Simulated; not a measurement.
Values are calculated unless marked as measured or tabulated.
Question: These are the eigenvalues of the occupied orbitals of an atom or ion with whole-number occupations (eV). Level of theory: scalar-relativistic Kohn-Sham, r2SCAN, spin-unpolarised, spherical densities, finite nucleus; meta-GGA in the generalised Kohn-Sham scheme; Fermi nuclear charge, rms radius of each element as measured or else 0.836 A^(1/3) + 0.57 fm (a radial shooting solver on a logarithmic mesh with Libxc functionals).

| orbital | eigenvalue |
|---|---|
| 1s | -170037.1 |
| 2s | -33894.15 |
| 2p | -26265.24 |
| 3s | -8979.213 |
| 3p | -6923.663 |
| 3d | -5546.927 |
| 4s | -2501.136 |
| 4p | -1833.157 |
| 4d | -1306.156 |
| 4f | -798.9355 |
| 5s | -614.2651 |
| 5p | -396.9791 |
| 5d | -209.5001 |
| 6s | -99.1941 |
| 6p | -44.9138 |
| 5f | -36.9391 |
| 7s | -7.5023 |
| 6d | -4.4802 |

Which element is it, and in what charge state? The configuration may be excited.

Answer: Z = 107, bohrium, charge 0: Bh in [Rn] 5f14 6d5 7s2. The list shows which subshells hold electrons but not how many an open one holds; the 1s level, -6248.7 hartree, gives Z - s = 111.8 by -(Z - s)^2/2, which with screening and relativity narrows Z to a few neighbours, and the depths of the outer levels then fix element, charge and occupations together.

Time and hardware: the calculation behind this took 0.22 s on one thread (processor not recorded).
